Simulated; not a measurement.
Ca4+, configuration [Ne] 3s2 3p3 3d1 (not the ground configuration). All-electron calculation, non-relativistic Kohn-Sham, RPBE, spin-polarised, spherical densities, point nucleus; open shells are filled with parallel spins first. Program: a radial shooting solver on a logarithmic mesh with Libxc functionals.

Unscreened Slater integrals over Kohn-Sham orbitals (cm^-1). They are taken over the spin-up orbitals.

integral    value
F0(3d,3d)  156840
F2(3d,3d)   77277
F4(3d,3d)   49138
F0(3d,3p)  163430
F2(3d,3p)   81030
G1(3d,3p)  100220
G3(3d,3p)   62050
F0(3d,3s)  167190
G2(3d,3s)   77734
F0(3d,2p)  209770
F2(3d,2p)   39034
G1(3d,2p)   27436
G3(3d,2p)   15512
F0(3p,3p)  171790
F2(3p,3p)   87702
F0(3p,3s)  175830
G1(3p,3s)  117950
F0(3p,2p)  231330
F2(3p,2p)   45944
G0(3p,2p)   18467
G2(3p,2p)   19029
F0(3s,3s)  180260
F0(3s,2p)  238190
G1(3s,2p)   19944
F0(2p,2p)  613390
F2(2p,2p)  287030

Derived for the open shells (J is the average intra-shell exchange parameter used in DFT+U). 3p: J = F2/5 = 17540 cm^-1. 3d: Racah B = F2/49 - 5 F4/441 = 1020 cm^-1, C = 35 F4/441 = 3900 cm^-1, C/B = 3.82, F4/F2 = 0.636, J = (F2 + F4)/14 = 9030 cm^-1.

The calculation behind this took 0.1 s of wall time on one thread (processor not recorded).
